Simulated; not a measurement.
Species: Ac V. Configuration: [Hg] 6p5 (the NIST ground configuration).

Method: scalar-relativistic Kohn-Sham, AM05, spin-polarised, spherical densities, point nucleus; open shells are filled with parallel spins first; computed with a radial shooting solver on a logarithmic mesh with Libxc functionals.

Energy parts (hartree):
| part | energy |
|---|---|
| total | -25688.4355 |
| kinetic | 29842.7900 |
| electron-nucleus | -64622.5092 |
| Hartree | 9522.6713 |
| exchange-correlation | -431.3877 |

Orbitals (lengths in bohr, moments of r in powers of bohr):
| orbital | occ. | eigenvalue (hartree) | <r^4> |
|---|---|---|---|
| 1s up | 1 | -3935.297 | 2.329e-07 |
| 1s down | 1 | -3935.295 | 2.329e-07 |
| 2s up | 1 | -727.6083 | 0.00003243 |
| 2s down | 1 | -727.6075 | 0.00003243 |
| 2p up | 3 | -611.0883 | 0.00002867 |
| 2p down | 3 | -611.0871 | 0.00002867 |
| 3s up | 1 | -182.4106 | 0.001149 |
| 3s down | 1 | -182.4096 | 0.001149 |
| 3p up | 3 | -149.7999 | 0.001341 |
| 3p down | 3 | -149.7989 | 0.001341 |
| 3d up | 5 | -120.1142 | 0.001032 |
| 3d down | 5 | -120.1132 | 0.001032 |
| 4s up | 1 | -46.27426 | 0.02374 |
| 4s down | 1 | -46.27282 | 0.02374 |
| 4p up | 3 | -35.61152 | 0.03261 |
| 4p down | 3 | -35.60996 | 0.03261 |
| 4d up | 5 | -24.41568 | 0.04164 |
| 4d down | 5 | -24.41396 | 0.04164 |
| 4f up | 7 | -12.36190 | 0.05182 |
| 4f down | 7 | -12.36009 | 0.05180 |
| 5s up | 1 | -10.95245 | 0.4554 |
| 5s down | 1 | -10.94881 | 0.4552 |
| 5p up | 3 | -7.72554 | 0.7562 |
| 5p down | 3 | -7.72185 | 0.7546 |
| 5d up | 5 | -4.23176 | 1.661 |
| 5d down | 5 | -4.22544 | 1.647 |
| 6s up | 1 | -2.74492 | 10.47 |
| 6s down | 1 | -2.71852 | 10.43 |
| 6p up | 3 | -1.94534 | 21.35 |
| 6p down | 2 | -1.91574 | 21.58 |

The highest occupied level is 6p down at -52.130 eV. For comparison, the ionisation energy in NIST's Atomic Spectra Database is 55 eV (theoretical). In exact Kohn-Sham theory the highest level is minus the ionisation energy, but local and semilocal functionals leave it too shallow, through self-interaction and a potential that decays too fast; potentials with the right tail come closer. Spin moment in Bohr magnetons: 1. Summed over all electrons, <r^2> = 46.44 bohr^2, which gives a Langevin (diamagnetic) susceptibility term of -36.8 x 10^-6 cm^3/mol. The density falls to 0.001 e/bohr^3 at r = 3.52 bohr.

Beside tabulated values, note that scalar-relativistic runs lack spin-orbit coupling.

Timing: the run behind this took 0.77 s of wall time on one thread (processor not recorded).
